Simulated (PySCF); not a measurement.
Simulated absorption spectrum

Species: CH8Cl2Si4.
SMILES: `C[Si@H]1[Si@H](Cl)[SiH2][Si@@H]1Cl`

Theory: TDDFT CAM-B3LYP/def2-SVPD, vertical, gas phase, core orbitals frozen in the response in PySCF 2.14.0, density-fitted response routines. One conformer (not necessarily the lowest) at the GFN2-xTB geometry, without solvent, vibrations or thermal averaging.

Each state is given a Gaussian of 0.4 eV full width at half maximum, with ε(max) = 2.175×10⁸ f / Δν̃ (Δν̃ the width in cm⁻¹). The width is an assumption, not a result. The curve ends short of the highest state used, and states not computed would add to its high-energy end.

(E (eV), ε (L mol⁻¹ cm⁻¹)): (3.40, 0), (3.47, 0), (3.53, 0), (3.60, 1), (3.67, 3), (3.74, 7), (3.80, 11), (3.87, 16), (3.94, 20), (4.01, 21), (4.08, 19), (4.14, 15), (4.21, 10), (4.28, 5), (4.35, 3), (4.41, 2), (4.48, 4), (4.55, 10), (4.62, 22), (4.69, 41), (4.75, 62), (4.82, 87), (4.89, 107), (4.96, 114), (5.02, 108), (5.09, 89), (5.16, 63), (5.23, 40), (5.30, 27), (5.36, 32), (5.43, 89), (5.50, 285), (5.57, 811), (5.63, 1758), (5.70, 3770), (5.77, 6963)

Task: Locate the maxima and give the states behind the curve.

Result: 310 nm (4.00 eV), ε about 21, made up of S1 (100%); 250 nm (4.96 eV), ε about 110, made up of S2 (49%) and S3 (51%) (ε in L mol⁻¹ cm⁻¹; maxima over ε = 5, shares over 10%). At its high-energy end, 5.77 eV, the curve is still rising (ε about 7000, from S4 and S5). The states used: S1 4.00 eV (f 0.0003); S2 4.88 eV (f 0.0009); S3 5.03 eV (f 0.0009); S4 5.95 eV (f 0.111); S5 6.06 eV (f 0.130); S6 6.12 eV (f 0.065); S7 6.29 eV (f 0.0048); S8 6.37 eV (f 0.0098).

Task: What would ε be at 4.96 eV, the highest of these maxima, with half the width (0.2 eV)?

Result: About 173 L mol⁻¹ cm⁻¹ against 114, a factor of about 1.5; a lone state at its own centre would give exactly 2.

Task: On this curve, what absorbance would a 10⁻⁵ mol/L sample give at 248 nm over a 1 cm path?

Result: 248 nm is 4.999 eV, where ε is about 110 L mol⁻¹ cm⁻¹, so A = ε c l ≈ 0.0011 (Beer–Lambert, with the gas-phase spectrum and the assumed width).

Task: Coming from long wavelengths, where does ε first pass 100 L mol⁻¹ cm⁻¹?

Result: At about 255 nm (4.86 eV), 0.87 eV above S1.

Time and hardware: the TDDFT CAM-B3LYP/def2-SVPD run behind this (15 atoms in its input) needed 95 s on one thread of Arm Neoverse N1, with a peak memory of 1.2 GiB. The host was shared with other jobs, which can slow a run.
